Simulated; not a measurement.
Final energies of TiC in kcal/mol relative to the state "triplet", each level at its own relaxed geometry (unnamed code in def2-TZVP; open shells unrestricted; singlets unrestricted at PBE, unrestricted at r2SCAN, unrestricted at B3LYP (VWN5), unrestricted at PBE0). A few starts can't show that the lowest structure is among them.

A dagger marks a broken-symmetry M_S = 0 solution, which mixes the singlet with higher spin states; where it is the zero, the whole column rests on it.

The multiplicity alone is fixed; the levels may sit in different spatial states of the open shells. CCSD(T) was run as well and is left out as doubtful (T1 = 0.141).

The structure taken as zero, at PBE0/def2-TZVP:

```xyz
2

Ti    -0.0087    -0.0003    -0.8215
C      0.0087     0.0003     0.8215
```
Charge 0, spin multiplicity 3.

```
state             ends at PBE0 as    PBE  r2SCAN  B3LYP (VWN5)  PBE0
-------  ------------------------  -----  ------  ------------  ----
quintet  bonds of the start (C∞v)   15.8     8.9          11.2   [?]
triplet  bonds of the start (C∞v)    0.0     0.0           0.0   0.0
singlet  bonds of the start (C∞v)  -1.2†    2.2†          0.9†  1.3†
```

Problem. Estimate the withheld PBE0 energies.

Solution. 
- quintet, PBE0: 9.6

singlet at PBE0: With <S²> = 0.37, this M_S = 0 solution mixes singlet and triplet and is not a pure singlet.
